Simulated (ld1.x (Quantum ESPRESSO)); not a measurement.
**promethium: TM semilocal pseudisation with PBEsol, scalar-relativistic reference atom.**

ld1.x (Quantum ESPRESSO) 7.5 input, shortened:

```
&input
   title='Pm', zed=61., rel=1, dft='PBESOL', iswitch=3,
   config='[Xe] 4f5 5d0 6s2 6p0'
 /
 &inputp
   pseudotype=1, tm=.true., lloc=3,
   nlcc=.false.
 /
4
6S  1  0   2.00   0.00  3.55  3.55  0.0
6P  2  1   0.00   0.00  3.15  3.15  0.0
5D  3  2   0.00   0.00  2.40  2.40  0.0
4F  4  3   5.00   0.00  1.25  1.25  0.0
 &test
   configts(1)='4f5 5d0 6s2 6p0'
 /
```

All-electron outer shells of the reference configuration (PBEsol, scalar-relativistic, ld1.x):

| shell | level (eV) | outermost node (bohr) | outermost maximum (bohr) |
| --- | --- | --- | --- |
| 5s | -41.90 | 0.70 | 1.29 |
| 5p | -22.68 | 0.75 | 1.46 |
| 6s | -3.56 | 1.73 | 3.72 |
| 4f | -2.19 | – | 0.64 |
| 5d | -1.82 | 0.86 | 2.20 |
| 6p | -1.20 | 2.09 | 4.96 |

Calculated quality:

- Cutoffs needed: 230 Ry and 260 Ry (the cutoffs (Ry, on a coarse ladder) from which the occupation-weighted sum of valence levels, in a spherical-Bessel basis at the reference potential, stays within 10 and 1 mRy of its value at 400 Ry)
- Ghost test: no extra level below or beside the all-electron valence levels (s, p, d, f tested); the semilocal form is local in each channel, so this says nothing of the separable form that plane-wave codes build from it (spherical-Bessel basis up to 400 Ry, 20 bohr box)
- Configuration tests: 1 of 7 tests not solved or not reliable; not counted: 4f6 5d0 6s0 6p0 (solver errors, printed error -351 eV)

Generation and tests took about 2.8 s on one core of a shared server CPU.
